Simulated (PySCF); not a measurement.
A PySCF script (with the pyscf-properties extension) for the NMR shieldings of SMILES FC(F)(F)C[C@H](Br)[SiH2][SiH3], C3H8BrF3Si2, on a GFN2-xTB geometry:

```python
import basis_set_exchange as bse
import numpy as np
from pyscf import gto, dft
from pyscf.prop import nmr

atoms = """
F    -3.683855   -0.091668    0.682537
C    -2.344943   -0.154249    0.726292
F    -2.040261   -1.424833    1.032326
F    -1.963725    0.590684    1.775870
C    -1.720220    0.300599   -0.576607
C    -0.257038    0.672355   -0.403693
Br    0.381843    1.307282   -2.156788
Si    0.923440   -0.748432    0.174185
Si    3.120325   -0.036940   -0.018885
H    -2.305228    1.154468   -0.934346
H    -1.830065   -0.516542   -1.294132
H    -0.175356    1.542672    0.248789
H     0.500681   -1.051265    1.543736
H     0.516533   -1.869770   -0.682160
H     3.333555    1.229782    0.689159
H     3.988315   -1.046825    0.587302
H     3.549001    0.154711   -1.403496
"""
names = dict.fromkeys(["F", "C", "Br", "Si", "H"], "pcSseg-1")
basis = {el: gto.basis.parse(bse.get_basis(n, elements=[el], fmt="nwchem")) for el, n in names.items()}
mol = gto.M(atom=atoms, basis=basis, charge=0, verbose=0)
mf = dft.RKS(mol, xc="PBE0")
mf.grids.level = 2
mf.grids.alignment = dft.numint.BLKSIZE   # the property module wants whole blocks of grid points
mf.conv_tol = 1e-9
mf.kernel()

calc = nmr.RKS(mf)   # GIAO
C = mf.mo_coeff
Co = C[:, mf.mo_occ > 0]
resp = mf.gen_response(singlet=True, hermi=2)
def vind(x):   # induced exchange potential for any number of trial vectors
    d = np.einsum("pi,xij,qj->xpq", C, 2 * x.reshape(-1, C.shape[1], Co.shape[1]), Co, optimize=True)
    return np.einsum("xpq,pi,qj->xij", resp(d - d.transpose(0, 2, 1)), C, Co, optimize=True).ravel()
mo1, _ = nmr.rhf.solve_mo1(calc, with_cphf=vind)
sigma = calc.kernel(mo1)
for i, s in enumerate(sigma):   # ppm
    w = np.linalg.eigvalsh((s + s.T) / 2)
    print("%2d %-2s iso %8.1f  s11 %8.1f  s22 %8.1f  s33 %8.1f" % (i, mol.atom_pure_symbol(i), w.mean(), *w))
```

Problem. What are the results?

Solution. 
```
 0 F  iso    243.8  s11    159.2  s22    231.3  s33    340.8
 1 C  iso     53.3  s11     50.8  s22     51.8  s33     57.4
 2 F  iso    243.2  s11    159.6  s22    244.6  s33    325.4
 3 F  iso    259.0  s11    169.4  s22    271.7  s33    336.0
 4 C  iso    138.3  s11    112.7  s22    133.2  s33    169.1
 5 C  iso    147.2  s11    117.2  s22    141.0  s33    183.5
 6 Br iso   2175.5  s11   1638.3  s22   1950.3  s33   2937.8
 7 Si iso    401.2  s11    352.1  s22    399.6  s33    451.9
 8 Si iso    466.6  s11    454.5  s22    468.8  s33    476.4
 9 H  iso     28.5  s11     22.4  s22     29.6  s33     33.5
10 H  iso     29.0  s11     25.2  s22     29.8  s33     32.2
11 H  iso     28.1  s11     22.5  s22     27.8  s33     34.0
12 H  iso     27.2  s11     21.8  s22     27.8  s33     31.9
13 H  iso     27.6  s11     24.5  s22     26.6  s33     31.9
14 H  iso     28.2  s11     24.6  s22     26.4  s33     33.5
15 H  iso     28.3  s11     24.6  s22     25.5  s33     34.9
16 H  iso     27.9  s11     23.5  s22     27.8  s33     32.5
```

These numbers come from an equivalent density-fitted implementation of the same equations, which agrees with the script to about 0.01 ppm for H and up to a few tenths of a ppm for heavy atoms, so last digits may differ.

Relativistic effects, spin–orbit coupling among them, are left out; they matter for Br and for the light atoms bonded to it.

Size and cost of the density-fitted run: 231 basis functions, 120 s wall time on 1 thread of an Arm Neoverse N1, shared host; peak memory 1 GiB.
